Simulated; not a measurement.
A set of 12 reactions (ligand exchange), with CCSD(T)/CBS values in kJ/mol:

| reaction | ΔE |
| --- | --- |
| `CSBO` + `[SiH3]S` → `OBS[SiH3]` + CH₃SH | 4.7 |
| `O/C([SiH3])=C\Cl` + NH₃ → `N[SiH3]` + `O/C=C\Cl` | -40.6 |
| `[CH3][In]([SH])[Cl]` + HCl → `[SH][In]([Cl])[Cl]` + CH₄ | -119.2 |
| `SC[SiH2][SbH2]` + H₂Te → `[SbH2][TeH]` + `[SiH3]CS` | -42.7 |
| `B[SiH](B)F` + H₂Se → `B[SiH](F)[SeH]` + BH₃ | -98.9 |
| `[CH3][In]([SH])[Cl]` + CH₃OH → `C[O][In]([CH3])[SH]` + HCl | 96.7 |
| `BO[SiH2]S[SiH3]` + NH₃ → `BO[SiH2]N` + `[SiH3]S` | 7.4 |
| `[F][Cd][O][SiH3]` + `CNB[SiH3]` → `CN([SiH3])B[SiH3]` + `[OH][Cd][F]` | 74.5 |
| `CN([SiH2]O)[SiH2]O` + `CO[SiH](O)O` → `CO[SiH](O)O[SiH2]O` + `CN[SiH2]O` | -63.2 |
| `[F][GeH]([Cl])[GeH3]` + `O[SiH](O)F` → `O[SiH](F)[O][GeH3]` + `[F][GeH2][Cl]` | -5.5 |
| `[SbH2][I]` + `O[SiH3]` → `[SiH3][O][SbH2]` + HI | 85.1 |
| `C[S][Al]([Cl])[Cl]` + HI → `[Cl][Al]([Cl])[I]` + CH₃SH | -39.9 |

Gas-phase electronic energies from the program, PBE0-D4/def2-TZVP geometries. CBS: MP2 limit from def2 TZ/QZ plus the TZ coupled-cluster correction, frozen cores. This one scheme is used for every species. Double bonds are as drawn, so ΔE can hold a change between cis and trans. Functionals use def2-TZVPP. def2 core potentials past Kr. For Cd, Ge, I, In, Sb, Se, Te outer-core shells are correlated without core-valence functions, which leaves a few kJ/mol of doubt a bond. Scalar relativity is left out up to krypton. One conformer a species, not always the lowest. Close contacts that the SMILES don't draw, and that count in the energies: Se···B 2.25 Å in `B[SiH](F)[SeH]`.

Task: Give the mean, mean absolute and largest difference (level minus CCSD(T)/CBS, kJ/mol) for: PBE-D4, r2SCAN-D4, PBE0-D4, ωB97X-V, B2PLYP, PBE, PBE0, HF/def2-TZVPP, MP2/def2-TZVPP, SCS-MP2/def2-TZVPP, CCSD/def2-TZVPP, HF/def2-QZVPP, MP2/CBS(def2), CCSD/CBS(def2). (Best estimate.)

Result: the program gave:
| level | mean | mean absolute | largest |
| --- | --- | --- | --- |
| PBE-D4 | 2.9 | 6.4 | 16.3 |
| r2SCAN-D4 | 0.6 | 2.8 | -7.1 |
| PBE0-D4 | 2.8 | 4.6 | 10.2 |
| ωB97X-V | 0.0 | 3.9 | 7.6 |
| B2PLYP | -1.1 | 4.2 | 9.8 |
| PBE | 2.7 | 4.3 | 16.9 |
| PBE0 | 2.6 | 4.3 | 11.3 |
| HF/def2-TZVPP | -1.7 | 20.3 | 48.9 |
| MP2/def2-TZVPP | -1.4 | 3.4 | -18.9 |
| SCS-MP2/def2-TZVPP | -2.3 | 3.9 | -13.3 |
| CCSD/def2-TZVPP | 0.2 | 5.2 | 10.9 |
| HF/def2-QZVPP | -2.5 | 20.8 | 49.8 |
| MP2/CBS(def2) | -1.4 | 4.1 | -20.4 |
| CCSD/CBS(def2) | 0.1 | 3.1 | 9.4 |

The largest T1 diagnostic in the set is 0.017, for `[OH][Cd][F]` (customary mark 0.02).

CCSD(T)/CBS is a level of theory with its own doubt, and the functionals carry their triple-zeta basis error, so these figures describe this set and don't rank the functionals.

Wall-clock times of runs on species here (2 to 15 atoms): PBE-D4/def2-TZVPP single point (42 runs), 0.25 to 15 s each on 2 to 4 threads, plus one NVIDIA H100 GPU for 3 of the runs; wB97X-V/def2-TZVPP single point (42 runs), 0.6 to 43 s each on 2 to 4 threads, plus one NVIDIA H100 GPU for 3 of the runs; MP2/def2-QZVPP single point (31 runs), 4.3 s to 1.7 min each on 2 to 4 threads, plus one NVIDIA H100 GPU for 3 of the runs; PBE0-D4/def2-TZVP vibrational analysis (35 runs), 1.5 s to 7 min each on 2 to 4 threads, plus one NVIDIA H100 GPU for one of the runs. They ran on various AMD EPYC, Arm Neoverse and Intel Xeon processors (where recorded). Some hosts and some GPUs were shared, and the program was a development build.
